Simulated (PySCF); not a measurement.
¹⁷O chemical shifts

Method: geometry from GFN2-xTB, shielding tensors at PBE0/pcSseg-1 (GIAO), in PySCF (one computed conformer, one averaged value for each set of equivalent atoms, gas phase, non-relativistic).

Shieldings were converted by a linear fit to measured shifts: ¹⁷O (scatter 10.7 ppm rms, 12.2 ppm with the 3 outliers that the fit left out vs liquid water, solution or neat liquid). A few per cent of atoms miss by over 2 rms, more outside the fitted compound classes.

Q: Give the ¹⁷O shifts of `FC(F)[C@@H]1[C@H]2O[C@H]2CC[C@H]1F`, `C[C@@]1(C(=O)F)CC[C@@H](F)[C@H]1F`, `O=C(O)C1COCOC1`, `O=C(CC(F)F)O[SiH3]`, `COC(=O)OC1COC1`.

A: 
```json
{"compound": "FC(F)[C@@H]1[C@H]2O[C@H]2CC[C@H]1F", "environment": "ether oxygen", "δ (ppm)": "-15.6"}
{"compound": "C[C@@]1(C(=O)F)CC[C@@H](F)[C@H]1F", "environment": "carbonyl oxygen", "δ (ppm)": "376.3"}
{"compound": "[O:1]=[C:2]([OH:3])[CH:4]1[CH2:5][O:6][CH2:7][O:8][CH2:9]1", "environment": "O1: carbonyl oxygen", "δ (ppm)": "351.4"}
{"compound": "[O:1]=[C:2]([OH:3])[CH:4]1[CH2:5][O:6][CH2:7][O:8][CH2:9]1", "environment": "O3: acid hydroxyl oxygen", "δ (ppm)": "158.5"}
{"compound": "[O:1]=[C:2]([OH:3])[CH:4]1[CH2:5][O:6][CH2:7][O:8][CH2:9]1", "environment": "O6/8: ether oxygen (×2)", "δ (ppm)": "24.8"}
{"compound": "[O:1]=[C:2]([CH2:3][CH:4]([F:5])[F:6])[O:7][SiH3:8]", "environment": "O1: carbonyl oxygen", "δ (ppm)": "367.6"}
{"compound": "[O:1]=[C:2]([CH2:3][CH:4]([F:5])[F:6])[O:7][SiH3:8]", "environment": "O7: oxygen bonded to C, Si", "δ (ppm)": "136.6"}
{"compound": "[CH3:1][O:2][C:3](=[O:4])[O:5][CH:6]1[CH2:7][O:8][CH2:9]1", "environment": "O4: ester carbonyl oxygen", "δ (ppm)": "228.2"}
{"compound": "[CH3:1][O:2][C:3](=[O:4])[O:5][CH:6]1[CH2:7][O:8][CH2:9]1", "environment": "O5: ester alkoxy oxygen", "δ (ppm)": "130.9"}
{"compound": "[CH3:1][O:2][C:3](=[O:4])[O:5][CH:6]1[CH2:7][O:8][CH2:9]1", "environment": "O2: ester alkoxy oxygen", "δ (ppm)": "90.6"}
{"compound": "[CH3:1][O:2][C:3](=[O:4])[O:5][CH:6]1[CH2:7][O:8][CH2:9]1", "environment": "O8: ether oxygen", "δ (ppm)": "-44.8"}
```

In solution the two oxygens of a carboxylic acid give one averaged line by proton exchange, and hydrogen bonding shields acid and N–H amide carbonyl oxygens by tens of ppm; neither is in these numbers.

Run times: 5 timed runs behind this (PBE0/pcSseg-1 NMR shielding; inputs of 14 to 20 atoms) needed 61 s to 2.5 min of wall time each (median 2 min), on one thread of Intel Xeon at 2.5 GHz (where recorded). Some hosts were shared, so the times are rough.
